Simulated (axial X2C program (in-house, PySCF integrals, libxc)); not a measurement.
## Worked dissociation energy of FlBr⁺: PBE0, with spin–orbit coupling

Computed with an in-house all-electron X2C program for linear molecules (integrals from PySCF). Two-component (2c) means X2C with spin–orbit coupling and atomic mean-field two-electron Coulomb and Gaunt terms. Basis: Fl dyall-v2z [12s14p11d7f], Br dyall-v2z [7s8p5d] (cores contracted in-house); Gaussian nuclei, density fitting, unrestricted open shells. Masses: Fl 289 u (mass number), Br 78.918 u.

Molecular state: Ω = 0 (closed shell).

```
E(Fl+) (2M_J = 1) : -49640.451083 hartree
E(Br) (2M_J = 3)  : -2605.068863 hartree
E(FlBr⁺) at Re    : -52245.566839 hartree
ωe                : 206.7 cm⁻¹
ωexe              : 0.568 cm⁻¹
```

(1) Work out De and D0.

The state is a single determinant with fixed occupations, the lowest that a limited PBE0 search found. The closed shell is kept restricted, so the energy runs too high when the bond is stretched far. Dissociation energies refer to the lowest single-determinant-based atoms at the same level and basis. Without a current term, density functionals place determinants with orbital angular momentum somewhat too high.

Each atomic determinant is the lowest at this level and need not be a pure J level. Totals compare only within one Hamiltonian and basis.

Results:

(1) De = -49640.451083 + (-2605.068863) − (-52245.566839) = 0.04689 hartree = 1.276 eV. The zero-point energy is ωe/2 − ωexe/4 = 103 cm⁻¹ = 0.013 eV, so D0 = 1.263 eV.

Timing: the calculation behind this (2 atoms in its input) needed 13 s on one thread of Arm Neoverse N1. The host was shared, so the time is rough.
